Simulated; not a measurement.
Several starts with the same atoms were relaxed. Si(Me)2(OMe)2. Multiplicity 1 throughout.

Start A:

```xyz
19

C     -1.8670    -1.3919    -1.0220
O     -0.5922    -1.1098    -0.5260
Si     0.2276     0.3102    -0.5260
C     -0.7204     1.9522    -0.5260
C      2.1382     0.3102    -0.5260
O      0.2276     0.3102     1.0981
C      0.5292    -0.7358     1.9771
H     -2.0530    -2.4553    -0.8723
H     -1.9351    -1.1608    -2.0885
H     -2.6267    -0.8141    -0.4905
H     -1.6949     1.8368    -0.9894
H     -0.1882     2.7234    -1.0708
H     -0.8747     2.3120     0.4859
H      2.5327    -0.5460     0.0169
H      2.5353     1.2049    -0.0561
H      2.5434     0.2691    -1.5334
H      0.4911    -0.3364     2.9916
H     -0.2001    -1.5421     1.8736
H      1.5272    -1.1369     1.7838
```
Charge 0, spin multiplicity 1.

Level of theory: B3LYP (VWN5)/def2-SVP, restricted.

|  | start | first stationary point | final structure | point group | ΔE (kcal/mol) |
|---|---|---|---|---|---|
| A | trigonal monopyramidal, O at the apex | minimum | same bonds, tetrahedral | C2 | 0.0 |
| B | square planar, trans C/O, C/O | minimum | same bonds, tetrahedral | C2 | 0.0 |
| C | ligands placed rigidly round Si3: trigonal monopyramidal | minimum | same bonds, tetrahedral; against A: another conformation, C–O–Si–O torsions 52/175° against 63° | C1 | 1.6 |
| D | reference geometry (rough xTB geometry) | minimum | same bonds, tetrahedral; against A: another conformation, C–O–Si–O torsions 52/175° against 63° | C1 | 1.6 |
| E | square pyramidal with the centre at the apex | minimum | same bonds, tetrahedral | C2 | 0.0 |

ΔE is the electronic energy of the final structure above the lowest one found. Bonds are judged by distance (1.2 times the sum of covalent radii, 1.32 for bridging hydrogen, 1.5 where pieces are held stiffly; atoms across a flat four-ring of two O, N, S or halogen bridges, and doubly bridged s-block atoms, are not joined). A few starts can't show that the lowest structure is among them.
